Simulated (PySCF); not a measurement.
**Orbital picture of AtF**

M06-2X at R = 2.045 Å; basis At def2-SVP with ECP60, F def2-SVP; scalar-relativistic core potentials; PySCF 2.14. State: ¹Σ⁺ (singlet), closed shell. Only the outer orbitals are listed, counted within each symmetry, core potentials removing the inner ones.

```csv
orbital,occ.,ε (eV),on At (%),main shells (%)
5σ,2,-33.80,6,93 F s
6σ,2,-23.98,93,93 At s
7σ,2,-13.60,26,"72 F p, 23 At p"
3π,2,-13.26,9,"91 F p, 8 At p"
3π,2,-13.26,9,"91 F p, 8 At p"
4π,2,-9.01,92,92 At p
4π,2,-9.01,92,92 At p
8σ,0,-2.39,82,"76 At p, 19 F p"
9σ,0,7.23,101,97 At s
5π,0,10.23,100,"65 At p, 35 At d"
```

Which are the highest filled and the lowest empty level, where do they sit, and how wide is the gap?

Highest filled 4π at -9.01 eV (in %: 92 At p); lowest empty 8σ at -2.39 eV (in %: 76 At p, 19 F p); the gap at M06-2X is 6.62 eV.

The bond order (Mayer) is 0.82, the ⟨S²⟩ is 0.000 and the charge on At (Mulliken, basis-dependent) is 0.45. The charge on At (Löwdin, basis-dependent) is 0.38 and the dipole moment (positive dipole means At(−)F(+)) is -3.14 D.

Shares are Mulliken populations and can fall outside 0 to 100 %.

Spin–orbit coupling is left out, which matters for elements this heavy, above all for dissociation energies.
